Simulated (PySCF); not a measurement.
## Ionisation energy of Np⁶³⁺ by level of theory

Np⁶³⁺ [Ar] 3d10 4s2 (1S) → Np⁶⁴⁺ [Ar] 3d10 4s1 (2S), as a difference of total energies. Computed with PySCF 2.14 in an even-tempered Gaussian basis (18 s from 10 bohr⁻², ratio 2.5; 14 p from 14 bohr⁻², ratio 2.5; 7 d from 24 bohr⁻², ratio 2.5; 4 f from 60 bohr⁻², ratio 2.7; 4 g from 89 bohr⁻², ratio 2.7), with the spin-free X2C one-electron Hamiltonian (Gaussian nucleus). Correlated levels: outer shells: [Ne] frozen; virtual orbitals above 40 to 60 times the deepest correlated orbital energy dropped. The calculations carry no spin-orbit coupling.

| method | ionisation energy (eV) |
| --- | --- |
| UHF | 4651.3 |
| LDA | 4662.1 |
| PBE | 4663.8 |
| PBE0 | 4661.0 |
| r2SCAN | 4655.3 |
| M06-L | 4654.1 |
| BP86 | 4662.6 |
| MP2 (outer shells) | 4654.3 |
| SCS-MP2 (outer shells) | 4654.3 |

Question: How much does correlation contribute at MP2 (outer shells)?

Answer: 4654.3 − (4651.3) = 3.0 eV, measured against UHF.

Breit and QED terms and the two-electron picture change are absent.

For comparison: 4658 ± 19 eV (theoretical estimate listed by NIST; NIST Atomic Spectra Database, ionization energies).
